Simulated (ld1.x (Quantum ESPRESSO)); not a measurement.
# Logarithmic derivatives: Ra, TM

ld1.x (Quantum ESPRESSO) 7.5 input, shortened:

```
&input
   title='Ra', zed=88., rel=1, dft='WC', iswitch=3,
   config='[Rn] 6d0 7s2 7p0'
 /
 &inputp
   pseudotype=2, tm=.true., lloc=1,
   nlcc=.true., rcore=3.45
 /
3
7S  1  0   2.00   0.00  3.90  3.90  0.0
6D  3  2   0.00   0.00  4.20  4.20  0.0
7P  2  1   0.00   0.00  4.20  4.20  0.0
 &test
   configts(1)='6d0 7s2 7p0'
 /
```

The phase is arctan(r·u′/u) with u = r·R(r), unwrapped; energies in Ry, scanned from -2 to 5 Ry. A pole is an energy at which the radial function vanishes at the test radius. The pseudo phase is shifted by a multiple of π to meet the all-electron one at the reference energy, and phase errors are pseudo minus all-electron; the curves can meet again beyond the range given. Levels narrower than the energy grid can be missing from the lists of poles.

For each channel, where are the poles, and over which energies does the pseudopotential scatter like the atom?

| channel | radius (bohr) | reference energy (Ry) | poles, all-electron | poles, pseudo | unbroken range about the reference energy with phases within 0.05 rad | phase error 1 Ry above the reference energy (rad) |
| --- | --- | --- | --- | --- | --- | --- |
| s | 4.56 | -0.24 | 0.43, 3.53 | -1.28, 0.49, 3.17 | -1.2 to 1.1 | +0.027 |
| p | 4.56 | -0.07 | -1.19, 1.20, 4.57 | 0.50, 2.07, 4.85 | -1.0 to 0.1 | -2.351 |
| d | 4.56 | -0.10 | 0.21, 2.51 | 0.23, 3.26 | below 0.5 | +0.215 |

Note: ghost state, extra bound levels that the all-electron valence spectrum of the same l lacks: s at -17.6 eV. A true bound ghost makes a file unfit for plane-wave use.

Phases in the d channel:

| E (Ry) | all-electron | pseudo |
| --- | --- | --- |
| -2.00 | 1.410 | 1.412 |
| -1.52 | 1.384 | 1.386 |
| -1.04 | 1.337 | 1.341 |
| -0.56 | 1.213 | 1.220 |
| -0.08 | -0.820 | -0.820 |
| 0.40 | -1.690 | -1.657 |
| 0.88 | -2.037 | -1.845 |
| 1.36 | -4.098 | -2.424 |
| 1.84 | -4.572 | -4.232 |
| 2.32 | -4.684 | -4.553 |
| 2.80 | -4.751 | -4.654 |
| 3.28 | -4.824 | -4.714 |
| 3.76 | -4.985 | -4.773 |
| 4.24 | -6.635 | -4.882 |
| 4.72 | -7.644 | -6.172 |

Timing: the calculation behind this took 5.5 s on one thread (processor not recorded).
